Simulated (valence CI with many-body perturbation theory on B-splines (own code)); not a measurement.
Questions on Bh⁴²⁺

Method: configuration interaction combined with many-body perturbation theory (CI+MBPT): five valence electrons over a frozen Dirac-Fock core [Kr] 4d10 4f14, a basis of 11 s, 11 p, 10 d, 8 f, 5 g, 2 h functions for each j, with the one-electron correlation potential Σ1 (screened to all orders), the two-electron term Σ2, the three-electron term Σ3, Breit, model QED; selected single and double excitations, second order for the rest, scaled by the run's own slope (own B-spline code, finite nucleus).

The last digits are not significant, and no measured levels were compared; by estimate large intervals hold to a few tenths of a per cent, small ones and those within an open d or f shell to about a per cent. The list stops below the first excitations out of the core. The start configuration was taken from a lighter ion of the sequence.

Levels are named by their leading jj configuration (3d3/2^4 stands for four electrons in 3d with j = 3/2), which in mixed levels can hold well under half, so a name can repeat and another be missing.

Rates and lifetimes use the calculated energies. Strong lines usually hold to 10 to 20 %, long lifetimes can be off by a factor of two.

(1) What is the ground level?

(2) Name the longest-lived excited levels whose lifetime is computed, and their main decay.

(3) What is the ionisation energy?

(4) How well does LS coupling describe the low levels?

(5) Among levels below 2612700 cm⁻¹, which E1 lines absorb most strongly from the ground level?

(6) Where does the other parity begin?

## Answers

(1) (5s^2 5p1/2^2 5p3/2) J=3/2, composition 49 % 5s²5p³ ²P° + 27 % 5s²5p³ ²D° + 24 % 5s²5p³ ⁴S°, g = 1.341.

(2) (5s^2 5p1/2 5p3/2^2) J=5/2 at 1569100 cm⁻¹ lives 32.3 ns, mostly by E2 to (5s^2 5p1/2^2 5p3/2) J=3/2; (5s^2 5p1/2 5p3/2^2) J=1/2 at 1614700 cm⁻¹ lives 20.6 ns, mostly by M1 to (5s^2 5p1/2^2 5p3/2) J=3/2; (5s^2 5p1/2 5p3/2^2) J=3/2 at 1535700 cm⁻¹ lives 15.6 ns, mostly by M1 to (5s^2 5p1/2^2 5p3/2) J=3/2.

(3) 1645.5 eV.

(4) Among the lowest 9 levels the leading LS term, summed over configurations, holds 63 % on average. For single configurations the figures are 62 % in LS and 98 % in jj coupling. Terms mix most in the J = 5/2 level at 1551900 cm⁻¹, where the leading one holds 35 %.

(5) to (5s 5p1/2^2 5p3/2^2) J=3/2 at 4.071 nm, f = 0.592; to (5s^2 5p1/2^2 5d5/2) J=5/2 at 6.444 nm, f = 0.573; to (5s 5p1/2^2 5p3/2^2) J=5/2 at 4.253 nm, f = 0.198.

(6) At (5s^2 5p1/2^2 5d3/2) J=3/2, 1234200 cm⁻¹.

Time and hardware: the calculation behind this needed 2 min (wall time) on one thread of Arm Neoverse V2. The host was shared, so the time is rough.
